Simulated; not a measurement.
Reactions of `NC(O)=[N][AlH2]`.

Isolated molecules relaxed with PBE0-D4/def2-TZVP; ΔE leaves out vibrations. CCSD(T)/CBS adds triple-zeta CCSD(T) − MP2 to the extrapolated MP2 energy (def2 sets, frozen cores). This one scheme is used for every species. Double bonds are as drawn, so ΔE can hold a change between cis and trans. Functionals use def2-TZVPP. B3LYP here is the variant with VWN-RPA as its local correlation; programs differ in this. One conformer a species, not always the lowest.

```tsv
reaction	MP2/CBS(def2) (kJ/mol)	B3LYP-D4 (kJ/mol)	CCSD(T)/CBS(def2) (kJ/mol)
`N/C(O)=[N]\[AlH2]` + `O[Si](O)(O)O` → `O[Si](O)(O)[O][AlH2]` + `N=C(N)O`	-50	-49	-53
`N/C(O)=[N]\[AlH2]` + CH₃OH → `C[O][AlH2]` + `N=C(N)O`	-26	-26	-28
`N/C(O)=[N]\[AlH2]` + `NCS` → `[AlH2][NH]CS` + `N=C(N)O`	5	5	3
`N/C(O)=[N]\[AlH2]` + `CBF` → `C[B](F)[AlH2]` + `N=C(N)O`	169	161	156
`N/C(O)=[N]\[AlH2]` + `N=C(F)[SiH3]` → `N=[C](F)[AlH2]` + `N/C(O)=N\[SiH3]`	34	36	33
`N/C(O)=[N]\[AlH2]` + `NCN` → `NC[NH][AlH2]` + `N=C(N)O`	12	15	10
`N/C(O)=[N]\[AlH2]` + `BBO` → `BB[O][AlH2]` + `N=C(N)O`	-26	-26	-29
```

Largest T1 diagnostic: 0.014, for `N=[C](F)[AlH2]`.

Wall-clock times of runs on species here (6 to 11 atoms): PBE0-D4/def2-TZVPP single point (17 runs), 0.9 to 7 s each; PBE0-D4/def2-TZVP vibrational analysis (15 runs), 27 s to 6 min each. They ran on 2 to 4 threads of various AMD EPYC and Arm Neoverse processors (where recorded). Some hosts were shared, so the times are rough. The program was a development build.
